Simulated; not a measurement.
Reactions of CH6AlBO (`B[CH2][AlH][OH]`).

Calculated with an electronic-structure code (gas phase, PBE0-D4/def2-TZVP geometries, no zero-point term in ΔE). CCSD(T)/CBS is the MP2 limit (def2-TZVPP, def2-QZVPP) plus CCSD(T) − MP2 in def2-TZVPP, frozen cores. This one scheme is used for every species. DFT in def2-TZVPP. Triplets are unrestricted, without spin–orbit coupling. For Ge outer-core shells are correlated without core-valence functions, which leaves a few kJ/mol of doubt a bond. Scalar relativity is left out up to krypton. Each species was taken in one conformer, which may not be the lowest. Close contacts that the SMILES don't draw, and that count in the energies: F···B 1.84 Å in `B[SiH2][SiH2]CF`.

```
                                                                   reaction  B2PLYP (kJ/mol)  r2SCAN-D4 (kJ/mol)  PBE0-D4 (kJ/mol)  MP2/CBS(def2) (kJ/mol)
                        `B[CH2][AlH][OH]` + `CF` → `[OH][AlH][CH2]F` + `BC`               59                  64                63                      67
                         `B[CH2][AlH][OH]` + CH₄ → `B[CH2][AlH][CH3]` + H₂O              155                 151               141                     149
              `B[CH2][AlH][OH]` + `O[SiH3]` → `BO[SiH3]` + `[CH3][AlH][OH]`             -104                 -95               -93                     -97
`B[CH2][AlH][OH]` + `FC[SiH2][SiH3]` → `B[SiH2][SiH2]CF` + `[CH3][AlH][OH]`               49                  39                40                      47
                          `B[CH2][AlH][OH]` + H–F → `[OH][AlH][CH2]F` + BH₃              159                 170               172                     185
                   `B[CH2][AlH][OH]` → `[CH2]` (triplet) + `[BH2][AlH][OH]`              547                 542               553                     576
      `B[CH2][AlH][OH]` + `C=CN[SiH3]` → `BN([SiH3])C=C` + `[CH3][AlH][OH]`              -94                 -88               -89                     -97
                       `B[CH2][AlH][OH]` + GeH₄ → `B[CH2][AlH][GeH3]` + H₂O              125                 118               104                     118
                        `B[CH2][AlH][OH]` + `OCF` → `[OH][AlH][O]CF` + `BC`             -111                -104               -96                    -106
                    `B[CH2][AlH][OH]` + `OCCO` → `BOCCO` + `[CH3][AlH][OH]`             -106                 -97               -94                     -99
```

**Question.** Give the CCSD(T)/CBS values in the same order. (Estimate.)

**Answer.** Computed: 63, 146, -98, 44, 172, 554, -97, 112, -105, -100 kJ/mol.

Largest T1 diagnostic: 0.014, for `B[SiH2][SiH2]CF`.

Wall-clock times of runs on species here (2 to 13 atoms): PBE0-D4/def2-TZVPP single point (24 runs), 0.15 to 3.7 s each on 2 to 4 threads, plus one NVIDIA H100 GPU for one of the runs; CCSD(T)/def2-QZVPP single point (10 runs), 0.75 to 34 s each on 2 threads, plus one NVIDIA H100 GPU for 3 of the runs; PBE0-D4/def2-TZVP relaxation (24 runs), 0.76 to 96 s each on 2 to 4 threads, plus one NVIDIA H100 GPU for 2 of the runs; PBE0-D4/def2-TZVP vibrational analysis (19 runs), 0.8 s to 2.4 min each on 2 to 4 threads, plus one NVIDIA H100 GPU for 2 of the runs. They ran on various AMD EPYC and Arm Neoverse processors (where recorded). Some hosts and some GPUs were shared, so the times are rough. The program was a development build.
